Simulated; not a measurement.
Values are calculated unless marked as measured or tabulated.
Problem. Fr5+, configuration [Hg] 6p2. Level of theory: non-relativistic Kohn-Sham, PBE, spin-polarised, spherical densities, point nucleus; open shells are filled with parallel spins first (spin-orbit coupling, left out, can overturn this in heavy ions); relativity is left out, which matters for an element this heavy (a radial shooting solver on a logarithmic mesh with Libxc functionals). Some entries of the table are withheld. Estimate them.

| orbital | occ. | eigenvalue (hartree) | r(max) (bohr) |
|---|---|---|---|
| 1s up | 1 | -3287.304 | 0.01154 |
| 1s down | 1 | -3287.302 | 0.01154 |
| 2s up | 1 | -563.9504 | 0.06256 |
| 2s down | 1 | -563.9494 | 0.06256 |
| 2p up | 3 | -544.4831 | 0.04845 |
| 2p down | 3 | -544.4812 | 0.04845 |
| 3s up | 1 | -139.9592 | 0.1698 |
| 3s down | 1 | -139.9579 | 0.1698 |
| 3p up | 3 | -130.5658 | 0.1593 |
| 3p down | 3 | -130.5641 | 0.1593 |
| 3d up | 5 | -113.0254 | 0.1245 |
| 3d down | 5 | -113.0238 | 0.1245 |
| 4s up | 1 | -34.84165 | 0.3733 |
| 4s down | 1 | -34.83902 | 0.3734 |
| 4p up | 3 | -30.60870 | 0.3708 |
| 4p down | 3 | -30.60585 | 0.3708 |
| 4d up | 5 | -22.75192 | 0.3596 |
| 4d down | 5 | -22.74892 | 0.3596 |
| 4f up | 7 | -11.97155 | 0.3104 |
| 4f down | 7 | -11.96842 | 0.3104 |
| 5s up | 1 | -8.42603 | 0.7875 |
| 5s down | 1 | -8.41834 | 0.7876 |
| 5p up | 3 | -6.88332 | 0.8182 |
| 5p down | 3 | -6.87496 | 0.8184 |
| 5d up | 5 | (1) | 0.9016 |
| 5d down | 5 | (2) | 0.9013 |
| 6s up | 1 | -2.57429 | 1.715 |
| 6s down | 1 | -2.50218 | 1.703 |
| 6p up | 2 | -2.13097 | 1.870 |
| 6p down | 0 | -2.05636 | 1.862 |

Solution. 
(1) 5d up eigenvalue (hartree): -4.25596
(2) 5d down eigenvalue (hartree): -4.24243

Timing: the calculation behind this needed 0.18 s (wall time) on one thread (processor not recorded).
